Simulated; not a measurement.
Reactions of FH5NOSbSi, SMILES `N[SiH](F)[O][SbH2]`.

Calculated with an electronic-structure code (gas phase, PBE0-D4/def2-TZVP geometries, no zero-point term in ΔE). CCSD(T)/CBS is the MP2 limit (def2-TZVPP, def2-QZVPP) plus CCSD(T) − MP2 in def2-TZVPP, frozen cores. This one scheme is used for every species. DFT in def2-TZVPP. def2 core potentials past Kr. For Sb outer-core shells are correlated without core-valence functions, which leaves a few kJ/mol of doubt a bond. One conformer a species, not always the lowest.

| reaction | CCSD(T)/CBS(def2) (eV) |
| --- | --- |
| `N[SiH](F)[O][SbH2]` + `C=C=N` → `C=C=[N][SbH2]` + `N[SiH](O)F` | 0.05 |
| `N[SiH](F)[O][SbH2]` + `N[SiH3]` → `[SiH3][NH][SbH2]` + `N[SiH](O)F` | 0.20 |
| `N[SiH](F)[O][SbH2]` + `[SiH3][SiH2][SiH3]` → `N[SiH](F)[SiH2][SiH3]` + `[SiH3][O][SbH2]` | 0.50 |
| `N[SiH](F)[O][SbH2]` + `CBC(C)N` → `C[CH](N)[SbH2]` + `CBO[SiH](N)F` | ? |
| `N[SiH](F)[O][SbH2]` + `CBO` → `CBO[SiH](N)F` + `[OH][SbH2]` | 0.27 |
| `N[SiH](F)[O][SbH2]` + `CC(=N)O` → `C/C(O)=[N]\[SbH2]` + `N[SiH](O)F` | 0.31 |
| `N[SiH](F)[O][SbH2]` + `N[SiH2]S` → `N[SiH2]S[SiH](N)F` + `[OH][SbH2]` | ? |
| `N[SiH](F)[O][SbH2]` + `O[SiH3]` → `[SiH3][O][SbH2]` + `N[SiH](O)F` | ? |
| `N[SiH](F)[O][SbH2]` + H₂ → `N[SiH2]F` + `[OH][SbH2]` | 1.20 |
| `N[SiH](F)[O][SbH2]` + H₂ → `[SbH3]` + `N[SiH](O)F` | -0.07 |

Fill in the missing values. (An estimate is asked.)

The program gave: `N[SiH](F)[O][SbH2]` + `CBC(C)N` → `C[CH](N)[SbH2]` + `CBO[SiH](N)F`: -1.05 eV; `N[SiH](F)[O][SbH2]` + `N[SiH2]S` → `N[SiH2]S[SiH](N)F` + `[OH][SbH2]`: +0.59 eV; `N[SiH](F)[O][SbH2]` + `O[SiH3]` → `[SiH3][O][SbH2]` + `N[SiH](O)F`: +0.04 eV.

Largest T1 diagnostic: 0.015, for `C=C=[N][SbH2]`.

Wall-clock times of runs on species here (2 to 15 atoms): PBE0-D4/def2-TZVPP single point (22 runs), 0.05 to 4.1 s each on 2 to 4 threads, plus one NVIDIA H100 GPU for 2 of the runs; PBE0-D4/def2-TZVP vibrational analysis (17 runs), 0.15 s to 7.9 min each on 2 to 4 threads. They ran on various AMD EPYC, Arm Neoverse and Intel Xeon processors (where recorded). Some hosts and some GPUs were shared, so the times are rough. The program was a development build.
